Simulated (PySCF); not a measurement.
A geometry optimisation, step by step.

Species: CH10GeOSi2.
SMILES with atom numbers: `[CH3:1][O:2][GeH2:3][SiH2:4][SiH3:5]` (hydrogens: H6, H7, H8 on C1; H9, H10 on Ge3; H11, H12 on Si4; H13, H14, H15 on Si5)

Method: PBE0-D3(BJ)/def2-SVP geometry optimisation, gas phase (PySCF); density fitting, grid level 1; the optimiser is geomeTRIC in internal coordinates, started from a GFN2-xTB structure with every atom displaced at random (about 0.01 Å). The frame can shift and turn from step to step; on so coarse a grid that alone can change the energy by a few meV, and forces under 0.02 eV/Å are noise.

Step 0: E = -75488.6279 eV, largest atomic force 2.336 eV/Å
```
atom  x, y, z in Å  |  force x, y, z in eV/Å
C1      2.071    0.386    0.663   -0.925   1.478  -1.555
O2      1.907    0.193   -0.720    0.209   0.212   0.424
Ge3     0.666   -0.851   -1.489    1.583  -0.177   0.679
Si4    -1.465   -0.095   -0.988   -0.621  -0.154  -0.115
Si5    -1.837    0.418    1.244   -0.115   0.069   0.354
H6      2.259   -0.514    1.192    0.368  -1.389   0.847
H7      2.899    1.094    0.801    0.161  -0.043   0.137
H8      1.168    0.869    1.090    0.064  -0.049   0.236
H9      1.028   -2.269   -1.000   -0.361  -0.232   0.138
H10     1.257   -0.756   -2.865   -0.274   0.058  -0.887
H11    -1.791    1.032   -1.870   -0.040   0.554  -0.206
H12    -2.392   -1.166   -1.431   -0.205  -0.286   0.065
H13    -1.377    1.776    1.592    0.245   0.362  -0.073
H14    -3.268    0.387    1.628   -0.308  -0.103  -0.150
H15    -1.141   -0.522    2.146    0.218  -0.298   0.104
```

Step 1: E = -75488.8855 eV, largest atomic force 0.825 eV/Å
```
atom  x, y, z in Å  |  force x, y, z in eV/Å
C1      2.410    0.467    0.805    0.360  -0.274   0.690
O2      2.469    0.330   -0.572   -0.230  -0.212  -0.390
Ge3     1.271   -0.749   -1.356   -0.132  -0.296  -0.498
Si4    -1.008   -0.065   -1.012    0.100   0.122   0.151
Si5    -1.470    0.398    1.246    0.006  -0.013  -0.144
H6      2.566   -0.497    1.359   -0.090   0.331  -0.265
H7      3.217    1.148    1.125   -0.036   0.013   0.001
H8      1.458    0.898    1.169   -0.103   0.061  -0.018
H9      1.422   -2.206   -0.816    0.096   0.233   0.021
H10     1.610   -0.734   -2.878    0.047   0.063   0.371
H11    -1.315    1.139   -1.848   -0.012  -0.021   0.010
H12    -1.890   -1.192   -1.450    0.037  -0.036  -0.056
H13    -0.976    1.769    1.576   -0.009   0.003   0.051
H14    -2.943    0.325    1.482   -0.020   0.025   0.054
H15    -0.782   -0.598    2.123   -0.012   0.001   0.022
```

Step 2: E = -75488.9154 eV, largest atomic force 0.185 eV/Å
```
atom  x, y, z in Å  |  force x, y, z in eV/Å
C1      2.405    0.470    0.799    0.066  -0.079   0.154
O2      2.446    0.307   -0.586   -0.046   0.022   0.021
Ge3     1.258   -0.774   -1.371   -0.048  -0.054  -0.106
Si4    -1.005   -0.060   -1.009    0.042   0.023   0.076
Si5    -1.473    0.394    1.249    0.001  -0.011  -0.058
H6      2.548   -0.482    1.354   -0.025   0.073  -0.078
H7      3.217    1.151    1.105   -0.011   0.001  -0.045
H8      1.454    0.917    1.155    0.003   0.016  -0.020
H9      1.450   -2.202   -0.805    0.011  -0.004   0.034
H10     1.644   -0.737   -2.859    0.018   0.014   0.017
H11    -1.302    1.150   -1.839   -0.006  -0.004  -0.002
H12    -1.889   -1.180   -1.465    0.003  -0.004  -0.025
H13    -0.964    1.753    1.606   -0.004  -0.002   0.016
H14    -2.947    0.343    1.494    0.001   0.014   0.010
H15    -0.805   -0.618    2.124   -0.006  -0.005   0.007
```

Step 3: E = -75488.9182 eV, largest atomic force 0.045 eV/Å
```
atom  x, y, z in Å  |  force x, y, z in eV/Å
C1      2.411    0.478    0.797    0.013   0.006  -0.012
O2      2.439    0.301   -0.587   -0.041   0.019   0.005
Ge3     1.253   -0.786   -1.371    0.024  -0.003   0.006
Si4    -1.003   -0.056   -1.007    0.010  -0.006   0.023
Si5    -1.482    0.385    1.250    0.003  -0.007  -0.010
H6      2.547   -0.469    1.355   -0.004  -0.011   0.008
H7      3.233    1.154    1.081    0.004  -0.001   0.004
H8      1.469    0.942    1.152    0.004   0.002  -0.002
H9      1.449   -2.208   -0.793   -0.006  -0.003   0.010
H10     1.653   -0.744   -2.853   -0.001  -0.007  -0.019
H11    -1.289    1.159   -1.831   -0.003   0.003  -0.001
H12    -1.891   -1.168   -1.478   -0.003   0.006  -0.011
H13    -0.961    1.735    1.627    0.003  -0.002   0.004
H14    -2.958    0.352    1.488    0.000   0.007  -0.003
H15    -0.833   -0.642    2.122   -0.003  -0.003  -0.001
```

Step 4: E = -75488.9189 eV, largest atomic force 0.041 eV/Å
```
atom  x, y, z in Å  |  force x, y, z in eV/Å
C1      2.413    0.485    0.794   -0.007   0.011  -0.039
O2      2.434    0.300   -0.589   -0.018   0.020   0.004
Ge3     1.251   -0.792   -1.370    0.031   0.007   0.019
Si4    -1.001   -0.054   -1.006   -0.004  -0.009  -0.006
Si5    -1.484    0.378    1.250    0.001  -0.004   0.007
H6      2.544   -0.460    1.356    0.002  -0.019   0.018
H7      3.241    1.158    1.071    0.005  -0.005   0.006
H8      1.475    0.958    1.150    0.003  -0.001   0.003
H9      1.446   -2.212   -0.783   -0.003   0.001   0.004
H10     1.654   -0.754   -2.851   -0.007  -0.012  -0.007
H11    -1.278    1.165   -1.827   -0.001   0.004   0.004
H12    -1.895   -1.158   -1.487   -0.003   0.006  -0.005
H13    -0.951    1.719    1.641    0.004  -0.002   0.000
H14    -2.961    0.360    1.482   -0.001   0.004  -0.004
H15    -0.851   -0.662    2.119   -0.002  -0.002  -0.003
```

Step 5: E = -75488.9199 eV, largest atomic force 0.038 eV/Å
```
atom  x, y, z in Å  |  force x, y, z in eV/Å
C1      2.417    0.497    0.789   -0.015   0.002  -0.029
O2      2.428    0.303   -0.593    0.011   0.018  -0.008
Ge3     1.250   -0.799   -1.364    0.011   0.008   0.021
Si4    -0.998   -0.051   -1.006   -0.015  -0.007  -0.034
Si5    -1.488    0.366    1.250   -0.003   0.000   0.019
H6      2.539   -0.446    1.357    0.003  -0.011   0.014
H7      3.254    1.161    1.057    0.004  -0.006   0.008
H8      1.487    0.984    1.146    0.000  -0.003   0.003
H9      1.441   -2.213   -0.762    0.004   0.004   0.001
H10     1.654   -0.776   -2.846   -0.007  -0.013   0.003
H11    -1.261    1.178   -1.819    0.002   0.005   0.009
H12    -1.902   -1.139   -1.503    0.000   0.003   0.002
H13    -0.933    1.692    1.662    0.005  -0.001  -0.003
H14    -2.967    0.375    1.471    0.000   0.001  -0.003
H15    -0.882   -0.697    2.111   -0.001  -0.001  -0.003
```

Step 6: E = -75488.9206 eV, largest atomic force 0.040 eV/Å
```
atom  x, y, z in Å  |  force x, y, z in eV/Å
C1      2.421    0.506    0.784   -0.015  -0.010  -0.002
O2      2.424    0.309   -0.597    0.026   0.014  -0.018
Ge3     1.249   -0.804   -1.357   -0.010   0.004   0.014
Si4    -0.998   -0.047   -1.008   -0.015  -0.002  -0.037
Si5    -1.494    0.356    1.249   -0.004   0.001   0.015
H6      2.537   -0.437    1.354    0.002  -0.002   0.004
H7      3.266    1.162    1.048    0.002  -0.003   0.003
H8      1.497    1.001    1.144   -0.001  -0.002   0.003
H9      1.440   -2.211   -0.738    0.007   0.005   0.002
H10     1.652   -0.800   -2.840   -0.003  -0.009   0.007
H11    -1.247    1.190   -1.812    0.004   0.005   0.009
H12    -1.909   -1.123   -1.517    0.003  -0.001   0.004
H13    -0.917    1.667    1.678    0.004   0.000  -0.003
H14    -2.974    0.390    1.461    0.000  -0.001   0.000
H15    -0.910   -0.726    2.101    0.000   0.000  -0.001
```

Step 7: E = -75488.9211 eV, largest atomic force 0.031 eV/Å
```
atom  x, y, z in Å  |  force x, y, z in eV/Å
C1      2.426    0.512    0.780   -0.005  -0.014   0.022
O2      2.421    0.317   -0.602    0.024   0.008  -0.019
Ge3     1.248   -0.807   -1.348   -0.022  -0.002   0.003
Si4    -0.999   -0.042   -1.012   -0.010   0.004  -0.021
Si5    -1.500    0.349    1.246   -0.002   0.000   0.004
H6      2.538   -0.433    1.348    0.000   0.005  -0.006
H7      3.278    1.160    1.041   -0.002   0.001  -0.001
H8      1.508    1.014    1.145   -0.001   0.000   0.000
H9      1.440   -2.204   -0.707    0.005   0.004   0.004
H10     1.651   -0.826   -2.831    0.002  -0.003   0.005
H11    -1.235    1.204   -1.808    0.004   0.003   0.006
H12    -1.915   -1.107   -1.534    0.005  -0.004   0.002
H13    -0.902    1.644    1.691    0.002   0.001  -0.002
H14    -2.980    0.406    1.452    0.000  -0.001   0.002
H15    -0.940   -0.753    2.089    0.000   0.001   0.000
```

Step 8: E = -75488.9213 eV, largest atomic force 0.022 eV/Å
```
atom  x, y, z in Å  |  force x, y, z in eV/Å
C1      2.430    0.512    0.778    0.001  -0.010   0.020
O2      2.421    0.323   -0.604    0.011   0.001  -0.011
Ge3     1.246   -0.807   -1.342   -0.015  -0.003  -0.002
Si4    -1.001   -0.038   -1.017   -0.004   0.006  -0.003
Si5    -1.505    0.346    1.243    0.000  -0.001  -0.003
H6      2.542   -0.435    1.343   -0.001   0.005  -0.006
H7      3.283    1.158    1.040   -0.003   0.002  -0.003
H8      1.513    1.014    1.148   -0.001   0.000   0.000
H9      1.440   -2.197   -0.687    0.001   0.001   0.004
H10     1.650   -0.842   -2.824    0.003   0.000   0.002
H11    -1.229    1.212   -1.807    0.003   0.000   0.002
H12    -1.918   -1.100   -1.544    0.004  -0.003  -0.001
H13    -0.896    1.635    1.694    0.000   0.001  -0.001
H14    -2.985    0.415    1.447    0.000  -0.001   0.002
H15    -0.954   -0.764    2.081    0.000   0.001   0.001
```

Task: Summarise the path.

Result: The energy falls by 0.2934 eV from step 0 to step 8; nine tenths of that is first reached at step 2. It falls at every step. The largest force goes from 2.336 to 0.022 eV/Å. Among the bonds Ge3–Si4 changes most, from 2.316 to 2.397 Å; the atoms move by 0.154 Å rms after alignment.

What follows is the cost of the whole optimisation. Hardware: an Arm Neoverse N1 with one thread, no GPU, shared host with 64 logical CPUs at a one-minute load of 61. Cost: 2.8 min wall, 0.58 GiB resident at most.
